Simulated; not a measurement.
All-electron atom: the protactinium ion Pa2+ in [Rn] 5f2 6d1. Calculated with a radial shooting solver on a logarithmic mesh with Libxc functionals: Dirac Kohn-Sham, exchange-only LDA, spin-unpolarised, spherical densities, finite nucleus; open shells are shared between the two j in proportion to 2j + 1; Fermi nuclear charge, rms radius 5.6995 fm.

Normalised radial functions P(r) = r R(r) (large component), r in bohr:

```
   r/bohr * 6s1/2, o 6d5/2 (the largest magnitude, 0.963, reaches the edge; | marks zero, & curves that meet)
   0.0019                             o  *
 0.002595                             o  *
 0.003545                             o  *
 0.004805                             o   *
 0.006564                             o  *
 0.008968                             o  *
  0.01225                             o *
   0.0166                             &
  0.02268                          *  |o
  0.03099                        *    |o
  0.04234                        *    | o
  0.05738                           * |  o
  0.07839                             |   &
   0.1071                             |  o    *
   0.1463                             |o  *
   0.1983                       *  o  |
   0.2709                   *    o    |
   0.3701                          o  |*
   0.5056                             |   o         *
   0.6907                             |       o*
   0.9361                 *           |    o
    1.279  *                     o    |
    1.747      *        o             |
    2.387           o      *          |
    3.235             o            *  |
    4.419                    o        *
    6.037                          o  *
    8.248                            o*
```

6s1/2: eigenvalue -57.027 eV, 5 radial nodes at r = 0.0157, 0.0645, 0.166, 0.366, 0.799 bohr, <r> = 1.51 bohr, 90 % of the charge inside 2.15 bohr. 6d5/2: eigenvalue -12.828 eV, 3 radial nodes at r = 0.160, 0.428, 1.12 bohr, <r> = 2.90 bohr, 90 % of the charge inside 4.34 bohr.

Cost: the run behind this took 0.35 s on one thread (processor not recorded).
